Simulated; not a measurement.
Question: Ionisation ladder of radium, from Ra to Ra21+. Each ion is in the ground configuration listed by NIST, and IE = E(next ion) - E(this ion). Calculated with a radial shooting solver on a logarithmic mesh with Libxc functionals: Dirac Kohn-Sham, exchange-only PBE, spin-unpolarised, spherical densities, finite nucleus; open shells fill j = l - 1/2 first; Fermi nuclear charge, rms radius 5.7211 fm.

| species | configuration | IE, Delta-SCF (eV) | -e(HOMO) (eV) | HOMO | <r> HOMO (bohr) |
|---|---|---|---|---|---|
| Ra | [Rn] 7s2 | 4.886 | 2.704 | 7s1/2 | 4.91 |
| Ra+ | [Rn] 7s1 | 9.746 | 7.200 | 7s1/2 | 4.42 |
| Ra2+ | [Rn] | ? | 25.959 | 6p3/2 | 2.15 |
| Ra3+ | [Hg] 6p5 | 41.286 | 36.027 | 6p3/2 | 2.08 |
| Ra4+ | [Hg] 6p4 | ? | 46.627 | 6p3/2 | 2.01 |
| Ra5+ | [Hg] 6p3 | 63.403 | 57.693 | 6p3/2 | 1.96 |
| Ra6+ | [Hg] 6p2 | 83.167 | 76.737 | 6p1/2 | 1.74 |
| Ra7+ | [Hg] 6p1 | 96.288 | 89.662 | 6p1/2 | 1.70 |
| Ra8+ | [Hg] | 127.05 | 119.71 | 6s1/2 | 1.54 |
| Ra9+ | [Xe] 4f14 5d10 6s1 | ? | 134.45 | 6s1/2 | 1.51 |
| Ra10+ | [Xe] 4f14 5d10 | 204.40 | 193.24 | 5d5/2 | 0.974 |
| Ra11+ | [Xe] 4f14 5d9 | ? | 215.64 | 5d5/2 | 0.958 |
| Ra12+ | [Xe] 4f14 5d8 | 250.25 | 238.57 | 5d5/2 | 0.944 |
| Ra13+ | [Xe] 4f14 5d7 | 273.94 | 262.01 | 5d5/2 | 0.931 |
| Ra14+ | [Xe] 4f14 5d6 | 298.10 | 285.94 | 5d5/2 | 0.918 |
| Ra15+ | [Xe] 4f14 5d5 | 322.73 | 310.34 | 5d5/2 | 0.906 |
| Ra16+ | [Xe] 4f14 5d4 | 355.40 | 342.55 | 5d3/2 | 0.875 |
| Ra17+ | [Xe] 4f14 5d3 | 381.40 | 368.33 | 5d3/2 | 0.864 |
| Ra18+ | [Xe] 4f14 5d2 | 407.81 | 394.54 | 5d3/2 | 0.853 |
| Ra19+ | [Xe] 4f14 5d1 | 434.63 | 421.16 | 5d3/2 | 0.843 |
| Ra20+ | [Xe] 4f14 | 550.43 | 535.85 | 5p3/2 | 0.778 |
| Ra21+ | [Kr] 4d10 4f14 5s2 5p5 | 579.77 | 565.05 | 5p3/2 | 0.771 |

Estimate the withheld Delta-SCF values.

Answer: Ra2+: 30.945 eV (NIST 31); Ra4+: 52.123 eV (NIST 53); Ra9+: 141.96 eV (NIST 140); Ra11+: 227.06 eV (NIST 227).

Beside tabulated values, note that spin-unpolarised runs miss the spin-polarisation part of the exchange energy of open shells.

Run times: 23 timed runs behind this took 0.12 to 2.8 s of wall time each (median 0.14 s), on one thread (processor not recorded).
